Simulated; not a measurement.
Reactions of CH4BF2Ga (`FB[CH2][GaH][F]`).

Isolated molecules relaxed with PBE0-D4/def2-TZVP; ΔE leaves out vibrations. CCSD(T)/CBS adds triple-zeta CCSD(T) − MP2 to the extrapolated MP2 energy (def2 sets, frozen cores). This one scheme is used for every species. Functionals use def2-TZVPP. Triplets are unrestricted, without spin–orbit coupling. For Ga, Se outer-core shells are correlated without core-valence functions, which leaves a few kJ/mol of doubt a bond. Scalar relativity is left out up to krypton. Each species was taken in one conformer, which may not be the lowest. Close contacts that the SMILES don't draw, and that count in the energies: Ga···O 2.12 Å in `OC[O][GaH][F]`.

| reaction | HF/CBS(def2) (kJ/mol) | ωB97X-V (kJ/mol) |
| --- | --- | --- |
| `FB[CH2][GaH][F]` + H₂ → `[CH3][GaH][F]` + `BF` | -13 | 10 |
| `FB[CH2][GaH][F]` + silanol → `FBO[SiH3]` + `[CH3][GaH][F]` | -139 | -123 |
| `FB[CH2][GaH][F]` + `CC(C)N` → `CC(C)[NH][GaH][F]` + `CBF` | -36 | -36 |
| `FB[CH2][GaH][F]` + `OCO` → `OC[O][GaH][F]` + `CBF` | -80 | -76 |
| `FB[CH2][GaH][F]` + H₂Se → `[F][GaH][SeH]` + `CBF` | -107 | -93 |
| `FB[CH2][GaH][F]` → `F[BH][GaH][F]` + `[CH2]` (triplet) | 382 | 539 |
| `FB[CH2][GaH][F]` + `[SiH3]S` → `FB[SiH2]S` + `[CH3][GaH][F]` | 64 | 57 |
| `FB[CH2][GaH][F]` + `C#CS` → `C#C[S][GaH][F]` + `CBF` | -84 | -75 |
| `FB[CH2][GaH][F]` + dimethylamine → `CN(C)BF` + `[CH3][GaH][F]` | -117 | -119 |
| `FB[CH2][GaH][F]` + NH₃ → `NCBF` + `[F][GaH2]` | 89 | 99 |

Problem. Give the CCSD(T)/CBS values in the same order. (An estimate is asked.)

Solution. The calculation gave: 12, -121, -37, -72, -92, 535, 59, -73, -119, 113 kJ/mol.

Largest T1 diagnostic: 0.015, for `F[BH][GaH][F]`.

Wall-clock times of runs on species here (2 to 15 atoms): PBE0-D4/def2-TZVPP single point (24 runs), 0.05 to 12 s each on 2 to 4 threads, plus one NVIDIA H100 GPU for one of the runs; PBE0-D4/def2-TZVP vibrational analysis (22 runs), 0.15 s to 2.2 min each on 2 to 4 threads. They ran on various AMD EPYC, Arm Neoverse and Intel Xeon processors (where recorded). Some hosts and some GPUs were shared with other jobs. The program was a development build.
